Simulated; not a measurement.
Reactions of `[CH3][AlH][BH]N`.

Gas-phase electronic energies from the program, PBE0-D4/def2-TZVP geometries. CCSD(T)/CBS adds triple-zeta CCSD(T) − MP2 to the extrapolated MP2 energy (def2 sets, frozen cores). This one scheme is used for every species. Elements past krypton have def2 core potentials. For Ge, I outer-core shells are correlated without core-valence functions, which leaves a few kJ/mol of doubt a bond. Scalar relativity is left out up to krypton. Each species was taken in one conformer, which may not be the lowest. Close contacts that the SMILES don't draw, and that count in the energies: S···Al 2.56 Å in `[CH3][AlH][O]CS`.

```tsv
reaction	CCSD(T)/CBS(def2) (kJ/mol)
`[CH3][AlH][BH]N` + `C[CH2][Al]([OH])[SH]` → `CC[BH][AlH][CH3]` + `[NH2][Al]([OH])[SH]`	51
`[CH3][AlH][BH]N` + `BC[SiH2]F` → `BCBN` + `[CH3][AlH][SiH2]F`	-22
`[CH3][AlH][BH]N` + `OCF` → `NBOCF` + `[CH3][AlH2]`	?
`[CH3][AlH][BH]N` + H–F → `NBF` + `[CH3][AlH2]`	?
`[CH3][AlH][BH]N` + HI → `[CH3][AlH][I]` + `BN`	?
`[CH3][AlH][BH]N` + `OCS` → `[CH3][AlH][O]CS` + `BN`	-205
`[CH3][AlH][BH]N` + CH₃NH₂ → `NBCN` + `[CH3][AlH2]`	-24
`[CH3][AlH][BH]N` + `[SH][GeH3]` → `NB[S][GeH3]` + `[CH3][AlH2]`	-102
`[CH3][AlH][BH]N` + silanol → `[CH3][AlH][O][SiH3]` + `BN`	-206
```

Q: Fill in the missing values. (Estimate.)

A: The calculation gave: `[CH3][AlH][BH]N` + `OCF` → `NBOCF` + `[CH3][AlH2]`: -145.8 kJ/mol; `[CH3][AlH][BH]N` + H–F → `NBF` + `[CH3][AlH2]`: -164.9 kJ/mol; `[CH3][AlH][BH]N` + HI → `[CH3][AlH][I]` + `BN`: -204.4 kJ/mol.

Largest T1 diagnostic: 0.012, for `BN`.

Wall-clock times of runs on species here (2 to 15 atoms): PBE0-D4/def2-TZVP relaxation (23 runs), 0.76 s to 3.6 min each on 2 to 4 threads, plus one NVIDIA H100 GPU for one of the runs; PBE0-D4/def2-TZVP vibrational analysis (21 runs), 1.2 s to 4.4 min each on 2 to 4 threads, plus one NVIDIA H100 GPU for one of the runs. They ran on various AMD EPYC, Arm Neoverse and Intel Xeon processors (where recorded). Some hosts and some GPUs were shared with other jobs. The program was a development build.
